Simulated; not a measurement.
**Question.** Name a neutral molecule of C, F, O, Si and H with size of the dipole moment (ωB97M-V/def2-TZVPP) between 1.50 and 1.80 D and size of the dipole moment (PBE/def2-TZVPP) between 1.55 and 1.85 D (PBE0-D4/def2-TZVP geometry).

**Answer.** `O[C@@H](F)[Si@H](O)F` (1.69 D, 1.63 D); `OC(F)[SiH3]` (1.75 D, 1.69 D); `O[SiH](O)CF` (1.63 D, 1.59 D); `F[Si]1(F)CO1` (1.77 D, 1.62 D); `C=C(F)[SiH](O)O` (1.76 D, 1.70 D); `C[SiH2]OC(F)F` (1.71 D, 1.63 D). Other molecules can fit too; these were computed, each in one conformer that needn't be the lowest.

Wall times of runs on species here: PBE0-D4/def2-TZVP vibrational analysis (4 runs), 63 s to 2.4 min each. They ran on 2 to 4 threads of Arm Neoverse V1 or Arm Neoverse V2 (where recorded). Some shared hosts; development build.
